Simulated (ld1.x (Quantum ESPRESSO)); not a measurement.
**Scattering properties, PAW potential for W (Z = 74)**

```
Element                 : tungsten (W)
Generator               : ld1.x (Quantum ESPRESSO) 7.5
Type                    : PAW
Functional              : Wu–Cohen
Relativity              : scalar-relativistic
Frozen core             : [Kr] 4d10
Valence charge          : 28
Reference configuration : 4f14 5s2 5p6 5d4 6s0 6p0 (charge +2)
Partial waves           : 5s (bound): rcut 1.35, rcutus 1.60 bohr; 6s (bound, empty): rcut 1.35, rcutus 1.60 bohr; 5p (bound): rcut 1.60, rcutus 1.95 bohr; 6p (bound, empty): rcut 1.60, rcutus 1.95 bohr; 5d (bound): rcut 1.50, rcutus 1.90 bohr; 5d channel at 3.1 Ry: rcut 1.50, rcutus 1.90 bohr; 4f (bound): rcut 0.95, rcutus 1.15 bohr; 4f channel at 1.75 Ry: rcut 0.95, rcutus 1.15 bohr
Local potential         : all-electron potential smoothed inside 1.50 bohr (lloc = -1)
Core correction         : Bessel-smoothed model core, default radius (core density twice the valence density)
Augmentation charge     : BESSEL, radius 0.85 bohr
```

The phase is arctan(r·u′/u) with u = r·R(r), unwrapped; energies in Ry, scanned from -9 to 5 Ry. A pole is an energy at which the radial function vanishes at the test radius. The pseudo phase is shifted by a multiple of π to meet the all-electron one at the reference energy, and phase errors are pseudo minus all-electron; the curves can meet again beyond the range given. Levels narrower than the energy grid can be missing from the lists of poles.

Task: For each channel, where are the poles, and over which energies does the pseudopotential scatter like the atom?

Result:

| channel | radius (bohr) | reference energy (Ry) | poles, all-electron | poles, pseudo | unbroken range about the reference energy with phases within 0.05 rad | phase error 1 Ry above the reference energy (rad) |
| --- | --- | --- | --- | --- | --- | --- |
| s | 2.15 | -1.41 | -6.84, 4.37 | -6.84, 2.42 | below 1.2 | -0.020 |
| p | 2.15 | -0.94 | -3.94 | -3.94 | the whole range | -0.001 |
| d | 2.15 | -1.46 | -0.01 | -0.01 | the whole range | +0.000 |
| f | 2.15 | -3.62 | -3.60, 4.64 | -3.60, 4.65 | the whole range | +0.000 |

The ghost test of this file was not conclusive. Its overlap operator is not positive definite in a basis up to 400 Ry (lowest eigenvalue p -0.07), so the file is unfit for use: the generalised eigenproblem breaks down once the basis is large enough, and its test numbers describe a broken file.

Phases in the p channel:

| E (Ry) | all-electron | pseudo |
| --- | --- | --- |
| -9.00 | 1.381 | 1.380 |
| -8.52 | 1.371 | 1.371 |
| -8.04 | 1.361 | 1.360 |
| -7.56 | 1.347 | 1.347 |
| -7.08 | 1.330 | 1.329 |
| -6.60 | 1.306 | 1.306 |
| -6.12 | 1.271 | 1.270 |
| -5.64 | 1.207 | 1.207 |
| -5.16 | 1.044 | 1.042 |
| -4.68 | -0.080 | -0.082 |
| -4.20 | -1.439 | -1.439 |
| -3.72 | -1.629 | -1.629 |
| -3.24 | -1.706 | -1.706 |
| -2.76 | -1.756 | -1.757 |
| -2.28 | -1.800 | -1.800 |
| -1.80 | -1.845 | -1.845 |
| -1.32 | -1.898 | -1.898 |
| -0.84 | -1.967 | -1.967 |
| -0.36 | -2.065 | -2.066 |
| 0.12 | -2.223 | -2.224 |
| 0.60 | -2.506 | -2.509 |
| 1.08 | -3.017 | -3.026 |
| 1.56 | -3.643 | -3.655 |
| 2.04 | -4.058 | -4.068 |
| 2.52 | -4.281 | -4.289 |
| 3.00 | -4.410 | -4.416 |
| 3.48 | -4.492 | -4.497 |
| 3.96 | -4.549 | -4.554 |
| 4.44 | -4.591 | -4.596 |
| 4.92 | -4.624 | -4.628 |

Run time: the calculation behind this took 1.8 s of wall time on one thread (processor not recorded).
